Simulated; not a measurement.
## Ligand exchange: C2H5F + GeH3I → C2H4FI + GeH4

Species: C2H5F `CCF`, singlet; GeH3I `[GeH3][I]`, singlet; C2H4FI `CC(F)I`, singlet; GeH4 (germane) `[GeH4]`, singlet. The partners trade H for I: C–H and Ge–I bonds give way to C–I and Ge–H.

Shapes, held fixed at every level: PBE0-D4/def2-TZVP. Programs: an electronic-structure code. The zero-point and thermal change to 298 K, harmonic and unscaled (PBE0-D4/def2-TZVP), is -10.5 kJ/mol.

```
                level                   kind  ΔH(298 K) (kJ/mol)  less CCSD(T)/def2-TZVPP
        HF/def2-TZVPP           Hartree–Fock              +140.7                    +29.8
     SPW92/def2-TZVPP                    LDA               +97.6                    -13.3
r2SCAN0-D4/def2-TZVPP          global hybrid              +119.1                     +8.2
         MP2/def2-SVP    perturbation theory              +119.6                     +8.7
       MP2/def2-TZVPP    perturbation theory              +114.0                     +3.1
        CCSD/def2-SVP  coupled cluster or CI              +121.5                    +10.6
   CCSD(T)/def2-TZVPP  coupled cluster or CI              +110.9                      0.0
```

The highest level, CCSD(T)/def2-TZVPP, gives ΔH(298 K) = +110.9 kJ/mol; the levels span +97.6 to +140.7. The column of differences is taken from that level and isn't an error. No measured value is set beside it here. For atoms past krypton def2 sets carry core potentials with scalar relativity. Relativity is left out for Ge. Outer-core shells of Ge, I are correlated in most correlated rows, in sets that cover them unevenly.

Time and hardware: 20 timed runs behind this (inputs of 5 to 8 atoms) took 0.4 s to 3.1 min of wall time each (median 2.8 s), on 2 to 4 threads of Intel Xeon Platinum 8488C (where recorded). Among them: CCSD(T)/def2-SVP single point (4 runs), 0.55 to 7.5 s each; PBE0-D4/def2-TZVP vibrational analysis (4 runs), 13 s to 2.4 min each. This isn't a like-for-like benchmark. Some hosts were shared with other jobs. The program was a development build.
